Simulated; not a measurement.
Computed with an electronic-structure code on PBE0-D4/def2-TZVP structures; ΔE is electronic, products minus reactants. CCSD(T)/CBS is the MP2 limit (def2-TZVPP, def2-QZVPP) plus CCSD(T) − MP2 in def2-TZVPP, frozen cores. Functionals use def2-TZVPP. B3LYP here is the variant with VWN-RPA as its local correlation; programs differ in this. One conformer a species, not always the lowest.

`C=[C](C)[AlH][CH3]` + `FCS` → `[CH3][AlH][S]CF` + propene  (ligand exchange at the Al–C bond)

Q: Is it downhill or uphill in electronic energy at CCSD(T)/CBS, and by how much? (Estimate.)

A: the program gave: Downhill: ΔE = -115.9 kJ/mol.

Q: What do these levels give: PBE0-D4, ωB97X-V, r2SCAN, PBE0, B3LYP, HF/def2-TZVPP, MP2/def2-TZVPP, CCSD/def2-TZVPP, HF/def2-QZVPP, MP2/def2-QZVPP, SCS-MP2/def2-QZVPP, HF/CBS(def2)? (Best estimate.)

A: Computed: PBE0-D4 -115.8, ωB97X-V -113.6, r2SCAN -118.3, PBE0 -117.0, B3LYP -115.3, HF/def2-TZVPP -119.4, MP2/def2-TZVPP -114.6, CCSD/def2-TZVPP -113.5, HF/def2-QZVPP -118.7, MP2/def2-QZVPP -116.0, SCS-MP2/def2-QZVPP -115.0, HF/CBS(def2) -118.6 kJ/mol.

Largest T1 diagnostic among the species: 0.011.

In def2-TZVPP, CCSD(T) changes the Hartree–Fock value by +6.4 kJ/mol (the triples alone add +0.5 kJ/mol) and MP2 changes it by +4.8 kJ/mol.

Wall times of runs on species here (6 to 14 atoms): PBE0-D4/def2-TZVPP single point (4 runs), 1.2 to 3 s each; CCSD(T)/def2-TZVPP single point (4 runs), 11 s to 2.8 min each. They ran on 2 to 4 threads of Arm Neoverse V1 or Arm Neoverse V2 (where recorded). Some hosts were shared with other jobs. The program was a development build.
